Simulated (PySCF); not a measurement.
Ranking problems on computed properties.

Species are written as SMILES; each is one conformer at its optimised geometry, gas phase, non-relativistic unless stated. Electronic properties by PySCF.

The conformers computed, where there is a choice (atom-mapped SMILES and torsion angles):
- `[CH3:1][CH2:2][C:3](=[O:4])[SiH2:5][CH2:6][Cl:7]`: C1–C2–C3–O4 0°, C2–C3–Si5–C6 180°, C3–Si5–C6–Cl7 180°
- `[SiH3:1][CH2:2][CH2:3][C:4]1=[CH:5][SiH2:6][CH2:7]1`: Si1–C2–C3–C4 180°, C2–C3–C4–C5 -100°
- `[CH3:1][CH2:2][S:3][C:4](=[O:5])[C:6]([F:7])([F:8])[F:9]`: C1–C2–S3–C4 -82°, C2–S3–C4–O5 -1°, S3–C4–C6–F7 -174°
- `[CH2:1]=[CH:2][CH2:3][SiH2:4]/[CH:5]=[CH:6]\[SiH3:7]`: C1–C2–C3–Si4 107°, C2–C3–Si4–C5 -59°, C3–Si4–C5–C6 -147°
- `[O:1]=[C:2]([Cl:3])[CH2:4][C:5](=[O:6])[Cl:7]`: O1–C2–C4–C5 117°, C2–C4–C5–O6 111°
- `[CH2:1]=[CH:2][C@@H:3]([Cl:4])[SiH2:5][O:6][CH3:7]`: C1–C2–C3–Cl4 130°, C2–C3–Si5–O6 63°, C3–Si5–O6–C7 -179°

The conformers of `[SiH3]C[SiH]1CC=CC1` aren't listed.

**Question.** Rank by lowest triplet excitation (Tamm–Dancoff), lowest first (TDA B3LYP/def2-SVPD at GFN2-xTB geometries).
A. `[SiH3]CCC1=C[SiH2]C1`
B. `CCSC(=O)C(F)(F)F`
C. `[SiH3]C[SiH]1CC=CC1`
D. `C1[C@H]2[C@]3(F)[C@H]2[C@@H](C#N)[C@@H]31`
E. `CCC(=O)[SiH2]CCl`

**Answer.** E (2.90 eV), B (3.94 eV), A (4.35 eV), C (4.52 eV), D (6.34 eV).

**Question.** By how much do the two ends of that ranking differ?

**Answer.** By 3.44 eV, between `N#C[C@@H]1[C@H]2[C@H]3C[C@@H]1[C@@]23F` and `CCC(=O)[SiH2]CCl`.

**Question.** Rank by static isotropic polarisability, highest first (B3LYP/def2-SVPD at GFN2-xTB geometries).
A. `CCSC(=O)C(F)(F)F`
B. `[SiH3]C[SiH]1CC=CC1`
C. `C=CC[SiH2]/C=C\[SiH3]`
D. `C=C1/C(=C\F)C[C@@H]1C#N`
E. `O=C(Cl)CC(=O)Cl`

**Answer.** C (117.7 au), B (109.5 au), D (86.8 au), A (75.8 au), E (69.5 au).

**Question.** Rank by HOMO–LUMO gap, highest first (B3LYP/def2-SVPD at GFN2-xTB geometries).
A. `N#C[C@@H]1[C@H]2[C@H]3C[C@@H]1[C@@]23F`
B. `C(=C1\C[C@H](C#N)C1=C)/F`
C. `CCSC(=O)C(F)(F)F`
D. `[SiH3]CCC1=C[SiH2]C1`
E. `C=C[C@@H](Cl)[SiH2]OC`
F. `[SiH3]C[SiH]1CC=CC1`
G. `O=C(Cl)CC(=O)Cl`

**Answer.** A (7.76 eV), F (7.00 eV), D (6.78 eV), E (6.57 eV), G (6.21 eV), C (5.85 eV), B (5.09 eV).

**Question.** By how much do the two ends of that ranking differ?

**Answer.** By 2.67 eV, between `N#C[C@@H]1[C@H]2[C@H]3C[C@@H]1[C@@]23F` and `C=C1/C(=C\F)C[C@@H]1C#N`.

**Question.** Rank by electronic spatial extent ⟨r²⟩ about the centre of nuclear charge, highest first (B3LYP/def2-SVPD at GFN2-xTB geometries).
A. `[SiH3]CCC1=C[SiH2]C1`
B. `C=CC[SiH2]/C=C\[SiH3]`
C. `O=C(Cl)CC(=O)Cl`
D. `N#C[C@@H]1[C@H]2[C@H]3C[C@@H]1[C@@]23F`

**Answer.** A (1871 bohr²), B (1818 bohr²), C (1077 bohr²), D (1000 bohr²).

**Question.** Give the two extremes of that set in Å².

**Answer.** `N#C[C@@H]1[C@H]2[C@H]3C[C@@H]1[C@@]23F`: 280 Å²; `[SiH3]CCC1=C[SiH2]C1`: 524 Å².

**Question.** Rank by HOMO energy, lowest first (B3LYP/def2-SVPD at GFN2-xTB geometries).
A. `[SiH3]CCC1=C[SiH2]C1`
B. `C(CC)(=O)[SiH2]CCl`
C. `N#C[C@@H]1[C@H]2[C@H]3C[C@@H]1[C@@]23F`
D. `O=C(Cl)CC(=O)Cl`
E. `CCSC(=O)C(F)(F)F`
F. `C=C[C@@H](Cl)[SiH2]OC`

**Answer.** D (-8.79 eV), E (-7.86 eV), C (-7.62 eV), F (-7.25 eV), A (-7.01 eV), B (-6.79 eV).

**Question.** Rank by lowest singlet excitation, highest first (TDDFT B3LYP/def2-SVPD at GFN2-xTB geometries).
A. `CCC(=O)[SiH2]CCl`
B. `CCSC(=O)C(F)(F)F`
C. `C=C1/C(=C\F)C[C@@H]1C#N`
D. `N#C[C@@H]1[C@H]2[C@H]3C[C@@H]1[C@@]23F`
E. `O=C(Cl)CC(=O)Cl`

**Answer.** D (6.81 eV), C (5.15 eV), E (4.74 eV), B (4.58 eV), A (3.53 eV).

Timing: 9 timed runs behind this (TDDFT B3LYP/def2-SVPD; inputs of 9 to 19 atoms) needed 25 s to 2 min of wall time each (median 61 s), on one thread of various Arm Neoverse and Intel Xeon processors (where recorded). Some hosts were shared with other jobs, which can slow a run.
